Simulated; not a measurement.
Reaction (ligand exchange at the Si–C bond): `FC(F)(F)[SiH3]` + `NCN` → `NCN[SiH3]` + trifluoromethane

Calculated with an electronic-structure code (gas phase, PBE0-D4/def2-TZVP geometries, no zero-point term in ΔE). CCSD(T)/CBS adds triple-zeta CCSD(T) − MP2 to the extrapolated MP2 energy (def2 sets, frozen cores). This one scheme is used for every species. DFT in def2-TZVPP. One conformer a species, not always the lowest.

```
             level  ΔE (kcal/mol)
            PBE-D4          -16.0
           PBE0-D4          -18.2
               PBE          -15.6
SCS-MP2/def2-TZVPP          -20.8
CCSD(T)/def2-TZVPP          -19.5
     HF/def2-QZVPP          -22.4
      HF/CBS(def2)          -22.4
     MP2/CBS(def2)          -20.4
```

Task: What does CCSD(T)/CBS give? (An estimate is asked.)

Result: The calculation gave: -18.7 kcal/mol. The listed levels differ from it by 2.7, 0.5, 3.1, -2.1, -0.8, -3.7, -3.7, -1.7 kcal/mol.

Largest T1 diagnostic among the species: 0.013.

In def2-TZVPP, CCSD(T) changes the Hartree–Fock value by +2.7 kcal/mol (the triples alone add +0.5 kcal/mol) and MP2 changes it by +1.1 kcal/mol. From PBE to PBE0 (25 % exact exchange), in def2-TZVPP and without D4, ΔE moves by −2.2 kcal/mol.

CCSD(T)/CBS has its own doubt, a few kJ/mol and more with outer-core shells, so smaller differences from it don't rank the levels.

Wall-clock times of runs on species here (5 to 12 atoms): PBE-D4/def2-TZVPP single point (4 runs), 0.65 to 2.1 s each; PBE0-D4/def2-TZVP vibrational analysis (3 runs), 11 to 65 s each. They ran on 2 to 4 threads of Arm Neoverse V1 or Arm Neoverse V2. The hosts were shared, and the program was a development build.
